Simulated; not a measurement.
Relaxations of different proposals for one formula. SH4. Multiplicity 1 throughout.

The numbers are results of frozen-core CCSD(T)/def2-TZVP, restricted, not measurements.

```
                                          start                                                                                                                     first stationary point                                                   final structure  point group  ΔE (kcal/mol)
-  --------------------------------------------  -----------------------------------------------------------------------------------------------------------------------------------------  ----------------------------------------------------------------  -----------  -------------
A  square pyramidal with the centre at the apex                                                                                                                                    minimum  same bonds, four-coordinate with largest angles of 157° and 157°          C4v            0.0
B                                        seesaw                                                                                                                                    minimum  same bonds, four-coordinate with largest angles of 157° and 157°          C4v            0.0
C                        trigonal monopyramidal  saddle of order 2 (C3v; trigonal monopyramidal; against the end: H–S 1.33/1.61 against 1.39 Å; sorted bond angles differing by up to 39°)  same bonds, four-coordinate with largest angles of 157° and 157°          C4v            0.0
D                                   tetrahedral                                                                                                                                    minimum  same bonds, four-coordinate with largest angles of 157° and 157°          C4v            0.0
E                                 square planar                                        first-order saddle (D4h; square planar; against the end: sorted bond angles differing by up to 23°)  same bonds, four-coordinate with largest angles of 157° and 157°          C4v            0.0
```

A symmetric start tends to keep its symmetry and may stop on a saddle point; such points were followed down their imaginary modes. ΔE is the electronic energy of the final structure above the lowest one found. Bonds are judged by distance (1.2 times the sum of covalent radii, 1.32 for bridging hydrogen, 1.5 where pieces are held stiffly; atoms across a flat four-ring of two O, N, S or halogen bridges, and doubly bridged s-block atoms, are not joined). An optimiser finds the nearest stationary point, so a lower structure may exist.
